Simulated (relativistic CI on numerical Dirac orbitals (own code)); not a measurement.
# Pa54+: sensitivity of the levels to the model

Base calculation: Dirac-Coulomb-Breit CI, KLI orbitals optimised for each configuration, model QED, unscaled Slater integrals.

Configurations in the expansion (outside the closed core [Ar] 3d10): 4s2 4p6 4d, 4s2 4p6 4f, 4s2 4p5 4d2, 4s2 4p5 4d 4f, 4s 4p6 4d2, 4s 4p6 4d 4f, 4s2 4p6 5s, 4s2 4p6 5p, 4p6 4d3, 4p5 4d4, 4p5 4d3 4f, 4s 4p6 4f2, 4s 4p5 4f3, 4p6 4f3. Double excitations out of closed p, d and f shells are left out; levels of such configurations are missing from the list, as are those of other unlisted configurations, and high levels can miss mixing partners.

Variants: (1) QED terms removed; (2) one mean potential for all configurations. Shifts of the energy above 4s2 4p6 4d 2D_3/2, in eV, for the lowest level and the first level of each name with at least 55 % of one term (blank where a level changes its place among those of its configuration and J or its character, or is not in the variant):

| Level | Base | Δ(1) | Δ(2) |
| --- | --- | --- | --- |
| 4s2 4p6 4d 2D_3/2 | 0.000 | 0.000 | 0.000 |
| 4s2 4p6 4d 2D_5/2 | 57.412 | -0.128 | +0.003 |
| 4s2 4p5 4d2 4D°_1/2 | 218.078 | +0.649 | -0.051 |
| 4s2 4p5 4d2 4G°_9/2 | 273.413 | +0.529 | -0.052 |
| 4s2 4p5 4d2 2H°_11/2 | 279.584 | +0.528 | -0.052 |
| 4s2 4p5 4d2 2G°_9/2 | 290.613 | +0.527 | -0.053 |
| 4s2 4p5 4d2 2P°_1/2 | 315.846 | +0.533 | -0.056 |
| 4s2 4p5 4d2 4G°_11/2 | 330.541 | +0.402 | -0.052 |
| 4s2 4p6 4f 2F°_5/2 | 341.249 | +0.202 | -0.161 |
| 4s2 4p5 4d 4f 4G_5/2 | 524.640 | +0.657 | -0.256 |
| 4s2 4p5 4d 4f 4D_1/2 | 538.322 | +0.661 | -0.258 |
| 4s2 4p5 4d 4f 4I_13/2 | 558.869 | +0.592 | -0.261 |

At this charge energies of transitions that change n are usually good to better than 1 %, and those within a shell (Δn = 0) to a few per cent.

Ionisation energy from the two ground configurations alone: base 3192.56 eV. The NIST ASD value (theoretical) is 3193 eV.

LS names give the leading component of a level, which can be under half, so a name can repeat, a term be missing and a line seem to break the LS rules.

Cost: 3 timed runs behind this needed 1.2 to 1.5 s of wall time each, on one thread of Arm Neoverse V2. The hosts were shared, so the times are rough.
